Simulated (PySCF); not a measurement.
Screening by computed properties: pick the candidate that meets the target.

All species are isolated and taken at one optimised geometry (atoms past krypton carry core potentials, spin–orbit coupling is left out); the electronic structure was computed with PySCF and density fitting.

The conformers computed, where there is a choice (atom-mapped SMILES and torsion angles):
- `[F:1][CH2:2][C@:3]12[CH:4]=[CH:5][C@H:6]([CH:7]=[CH:8]1)[CH:9]=[CH:10]2`: F1–C2–C3–C4 61°
- `[BH3-:1][P@+:2]1([CH3:3])[C:4]([SiH3:5])=[C:6]1[O:7][CH3:8]`: C4–C6–O7–C8 -174°
- `[CH:1]#[C:2][C@@H:3]([CH3:4])[C@@H:5]([F:6])/[CH:7]=[CH:8]/[C:9]#[N:10]`: C2–C3–C5–F6 173°, C3–C5–C7–C8 -123°
- `[CH2:1]=[CH:2][CH2:3][c:4]1[cH:5][cH:6][c:7]([F:8])[cH:9][cH:10]1`: C1–C2–C3–C4 121°, C2–C3–C4–C5 129°
- `[N:1]#[C:2][CH2:3][GeH2:4][Br:5]`: C2–C3–Ge4–Br5 -75°

(1) Wanted: static isotropic polarisability between 85 au and 110 au (CAM-B3LYP/def2-SVPD) and smallest rotational constant above 0.7 GHz (PBE0-D3(BJ)/def2-SVP), at PBE0-D3(BJ)/def2-SVP geometries. Which candidate meets both?
A. `FCC12C=CC(C=C1)C=C2`
B. `C1CCCCCN1`
C. `C#C[C@@H](C)[C@@H](F)/C=C/C#N`
D. `[H]B([H])O`
E. `N#CC1=Cc2cccc3cccc1c23`
F. `C1([P@+]([BH3-])(C=1[SiH3])C)OC`

(2) Wanted: dipole moment below 3 D (CAM-B3LYP/def2-SVPD) and lowest singlet excitation below 6.3 eV (TDDFT CAM-B3LYP/def2-SVPD), at PBE0-D3(BJ)/def2-SVP geometries. Which candidate meets both?
A. `C#C[C@@H](C)[C@@H](F)/C=C/C#N`
B. `[H]B([H])O`
C. `FCC12C=CC(C=C1)C=C2`
D. `[BH3-][P@+]1(C)C([SiH3])=C1OC`
E. `c1cc2c3c(cccc3c1)C=C2C#N`

(3) Wanted: HOMO energy above -8 eV (CAM-B3LYP/def2-SVPD) and lowest triplet excitation (Tamm–Dancoff) below 3.6 eV (TDA CAM-B3LYP/def2-SVPD), at PBE0-D3(BJ)/def2-SVP geometries. Which candidate meets both?
A. `[H]B([H])O`
B. `C(F)C12C=CC(C=C1)C=C2`
C. `C[C]#[W]([F])([F])[F]`
D. `C#C[C@@H](C)[C@@H](F)/C=C/C#N`
E. `[BH3-][P@+]1(C)C([SiH3])=C1OC`

(4) Wanted: HOMO–LUMO gap between 8.7 eV and 8.8 eV (CAM-B3LYP/def2-SVPD) and vertical ionisation energy below 10.5 eV (ΔSCF CAM-B3LYP/def2-SVPD), at PBE0-D3(BJ)/def2-SVP geometries. Which candidate meets both?
A. `N#C[CH2][GeH2][Br]`
B. `C1CCCNCC1`
C. `C=CCC1=CC=C(F)C=C1`
D. `C#C[C@@H](C)[C@@H](F)/C=C/C#N`
E. `C[C]#[W]([F])([F])[F]`
F. `FCC12C=CC(C=C1)C=C2`
G. `[BH3-][P@+]1(C)C([SiH3])=C1OC`

Answers

(1) A. Computed values:
```csv
species,static isotropic polarisability,smallest rotational constant
[H]B([H])O,21.4 au,26.017 GHz
C1CCCCCN1,78.6 au,1.778 GHz
FCC12C=CC(C=C1)C=C2,92.2 au,1.135 GHz
C#C[C@@H](C)[C@@H](F)/C=C/C#N,99.6 au,0.636 GHz
C1([P@+]([BH3-])(C=1[SiH3])C)OC,124.6 au,0.764 GHz
N#CC1=Cc2cccc3cccc1c23,159.6 au,0.429 GHz
```

(2) C. Computed values:
```csv
species,dipole moment,lowest singlet excitation
[H]B([H])O,1.60 D,6.45 eV
FCC12C=CC(C=C1)C=C2,1.85 D,5.08 eV
C#C[C@@H](C)[C@@H](F)/C=C/C#N,4.46 D,6.16 eV
[BH3-][P@+]1(C)C([SiH3])=C1OC,4.69 D,5.66 eV
c1cc2c3c(cccc3c1)C=C2C#N,5.50 D,3.26 eV
```

(3) B. Computed values:
```
                      species  HOMO energy  lowest triplet excitation (Tamm–Dancoff)
                   [H]B([H])O    -10.36 eV                                   5.80 eV
C#C[C@@H](C)[C@@H](F)/C=C/C#N     -9.44 eV                                   3.69 eV
        C[C]#[W]([F])([F])[F]     -8.74 eV                                   3.04 eV
[BH3-][P@+]1(C)C([SiH3])=C1OC     -8.57 eV                                   4.10 eV
        C(F)C12C=CC(C=C1)C=C2     -7.57 eV                                   3.56 eV
```

(4) G. Computed values:
```
                      species  HOMO–LUMO gap  vertical ionisation energy
        C[C]#[W]([F])([F])[F]        8.16 eV                     9.66 eV
          FCC12C=CC(C=C1)C=C2        8.29 eV                     8.27 eV
           C=CCC1=CC=C(F)C=C1        8.61 eV                     8.83 eV
[BH3-][P@+]1(C)C([SiH3])=C1OC        8.75 eV                     9.11 eV
C#C[C@@H](C)[C@@H](F)/C=C/C#N        8.85 eV                    10.15 eV
                    C1CCCNCC1        9.18 eV                     8.57 eV
           N#C[CH2][GeH2][Br]        9.71 eV                    10.77 eV
```

Wall time of the runs with 5 to 21 atoms in the input: PBE0-D3(BJ)/def2-SVP geometry optimisation (6 runs), 2.7 s to 5.3 min each; TDDFT CAM-B3LYP/def2-SVPD (9 runs), 2.6 s to 9 min each. They ran on one thread of various Arm Neoverse and Intel Xeon processors (where recorded). Each time covers all that its run computed. Some hosts were shared with other jobs.
